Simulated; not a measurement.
Reactions of CH9BOSi2, SMILES `COB[SiH2][SiH3]`.

Calculated with an electronic-structure code (gas phase, PBE0-D4/def2-TZVP geometries, no zero-point term in ΔE). CCSD(T)/CBS adds triple-zeta CCSD(T) − MP2 to the extrapolated MP2 energy (def2 sets, frozen cores). This one scheme is used for every species. Functionals use def2-TZVPP. For Ga, Se outer-core shells are correlated without core-valence functions, which leaves a few kJ/mol of doubt a bond. Scalar relativity is left out up to krypton. One conformer a species, not always the lowest. Close contacts that the SMILES don't draw, and that count in the energies: Ga···S 2.62 Å in `S[CH2][GaH2]`; S···B 2.18 Å in `[SiH3][SiH2]BC=S`.

| reaction | HF/CBS(def2) (kJ/mol) | CCSD/CBS(def2) (kJ/mol) | ωB97M-V (kJ/mol) | PBE0-D4 (kJ/mol) |
| --- | --- | --- | --- | --- |
| `COB[SiH2][SiH3]` → `C[SiH2]OB[SiH3]` | -185 | -173 | -172 | -151 |
| `COB[SiH2][SiH3]` + `S[CH2][GaH2]` → `[SiH3][SiH2]BS` + `CO[CH2][GaH2]` | 86 | 97 | 95 | 92 |
| `COB[SiH2][SiH3]` → `B[SiH2]OC[SiH3]` | 72 | 90 | 92 | 112 |
| `COB[SiH2][SiH3]` + H–F → `COBF` + `[SiH3][SiH3]` | -200 | -164 | -171 | -157 |
| `COB[SiH2][SiH3]` → `B[SiH2][SiH3]` + `C=O` | 226 | 254 | 258 | 268 |
| `COB[SiH2][SiH3]` + NH₃ → `NB[SiH2][SiH3]` + CH₃OH | 5 | 3 | 1 | -2 |
| `COB[SiH2][SiH3]` → `COB[SiH3]` + `[SiH2]` | 215 | 238 | 236 | 265 |
| `COB[SiH2][SiH3]` + `C=C([SiH3])C=S` → `[SiH3][SiH2]BC=S` + `C=C([SiH3])OC` | 182 | 155 | 142 | 132 |
| `COB[SiH2][SiH3]` + `O[SiH2][SeH]` → `O[SiH2][Se][SiH3]` + `COB[SiH3]` | -65 | -60 | -60 | -51 |
| `COB[SiH2][SiH3]` + `CBS` → `CBS[SiH3]` + `COB[SiH3]` | -52 | -43 | -44 | -33 |

Task: Give the CCSD(T)/CBS values in the same order. (An estimate is asked.)

Result: The calculation gave: -170, 99, 95, -160, 256, 3, 244, 148, -60, -43 kJ/mol.

Largest T1 diagnostic: 0.020, for `[SiH3][SiH2]BC=S`.

Wall times of runs on species here (2 to 14 atoms): PBE0-D4/def2-TZVPP single point (23 runs), 0.15 to 4.8 s each; wB97M-V/def2-TZVPP single point (23 runs), 0.55 to 18 s each; PBE0-D4/def2-TZVP relaxation (22 runs), 0.76 to 81 s each; PBE0-D4/def2-TZVP vibrational analysis (15 runs), 0.9 s to 3.4 min each. They ran on 2 to 4 threads of various AMD EPYC, Arm Neoverse and Intel Xeon processors (where recorded). Some hosts were shared, so the times are rough. The program was a development build.
